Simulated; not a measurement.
Program: an electronic-structure code.

Input:

```yaml
crystal:
  periodic: [false, false, false]
  atoms:
    - { symbol: Ge, position_ang: [0.107318, 0.671882, -0.487908] }
    - { symbol: F, position_ang: [-0.261265, -1.073516, -0.176258] }
    - { symbol: F, position_ang: [1.530143, 1.286167, 0.244646] }
    - { symbol: F, position_ang: [-1.082079, 1.643207, 0.192441] }
    - { symbol: F, position_ang: [0.76672, 0.655577, -2.039722] }
basis:
  gaussian: { orbitals: def2-SVP }
hamiltonian:
  xc: pbe
  dispersion: d4
md:
  timestep: 2.0
  n_steps: 25
  ensemble: langevin
  temperature: 3000.0
  initial_velocities: maxwell_boltzmann
  seed: 24641
```

Launched with:

```bash
$ dft run input.yaml --threads 2 --pin off --max-ram 3072MiB --backend cpu --events-out ev --progress --plain --runs-dir out
```

What happens when this is run?

The input was rejected before any iteration.

```
Error: YAML parse error: error: line 17 column 13: unknown variant `langevin`, expected one of nve, nve_milne, nvt_langevin, nvt_nose_hoover, npt_langevin
  --> <input>:17:13
   |
15 |   timestep: 2.0
16 |   n_steps: 25
17 |   ensemble: langevin
   |             ^ unknown variant `langevin`, expected one of nve, nve_milne, nvt_langevin, nvt_nose_hoover, npt_langevin
18 |   temperature: 3000.0
19 |   initial_velocities: maxwell_boltzmann
```

Time and hardware: the PBE-D4/def2-SVP dynamics run behind this (5 atoms in its input) lasted 0.03 s of wall time on 2 threads of Arm Neoverse V2. The host was shared with other jobs. The program was a development build.
